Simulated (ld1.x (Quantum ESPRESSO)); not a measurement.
Building the TM potential for Th (Z = 90) (PBEsol, scalar-relativistic).

- Element: Th
- Generator: ld1.x (Quantum ESPRESSO) 7.5
- Type: norm-conserving Troullier–Martins (Kleinman–Bylander form)
- Functional: PBEsol
- Relativity: scalar-relativistic
- Frozen core: [Rn]
- Valence charge: 4
- Reference configuration: 5f0 6d2 7s2 7p0
- Partial waves: 7p (bound, empty): rc 4.00 bohr; 6d (bound): rc 3.05 bohr; 5f (bound, empty): rc 2.05 bohr; 7s (bound): rc 3.70 bohr
- Local potential: the s channel
- Core correction: Bessel-smoothed model core, default radius (core density twice the valence density)

* Cutoffs needed: 8 Ry and 10 Ry (the cutoffs (Ry, on a coarse ladder) from which the occupation-weighted sum of valence levels, in a spherical-Bessel basis at the reference potential, stays within 10 and 1 mRy of its value at 400 Ry) The cutoffs count occupied waves only; the empty 5f level needs 60 Ry at the loose tolerance.
* Ghost test: no extra level below or beside the all-electron valence levels (p, d, f, s tested) (spherical-Bessel basis up to 400 Ry, 20 bohr box)
* Largest excitation error: -296 meV (all-electron minus pseudo) for 5f0 6d1 7s0 7p0, out of 7 test configurations

Timing: the calculation behind this took 2.2 s on one thread (processor not recorded).
